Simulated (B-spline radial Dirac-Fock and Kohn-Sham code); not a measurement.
X-ray form factors of nobelium in several charge states

These are calculated numbers from a B-spline atomic structure program; the model is relativistic Hartree-Fock (Dirac-Fock) wave functions, averaged over the configuration.

Configurations: No⁶⁺ [Rn] 5f10; No⁹⁺ [Rn] 5f7; No¹⁰⁺ [Rn] 5f6. The first column is f₀ of No⁶⁺, the others are differences from it.

```
s (Å⁻¹)    No⁶⁺  Δ No⁹⁺  Δ No¹⁰⁺
      0  96.000  -3.000   -4.000
   0.05  95.304  -2.892   -3.861
    0.1  93.296  -2.590   -3.475
   0.15  90.200  -2.157   -2.916
    0.2  86.328  -1.670   -2.284
   0.25  82.017  -1.204   -1.670
    0.3  77.568  -0.806   -1.140
   0.35  73.213  -0.499   -0.723
    0.4  69.102  -0.279   -0.419
   0.45  65.311  -0.131   -0.210
    0.5  61.861  -0.035   -0.070
    0.6  55.909  +0.072   +0.088
    0.7  50.990  +0.121   +0.163
    0.8  46.843  +0.134   +0.183
    0.9  43.282  +0.114   +0.159
      1  40.181  +0.073   +0.103
    1.1  37.445  +0.024   +0.036
    1.2  34.997  -0.019   -0.023
    1.4  30.732  -0.062   -0.086
    1.6  27.060  -0.056   -0.079
```
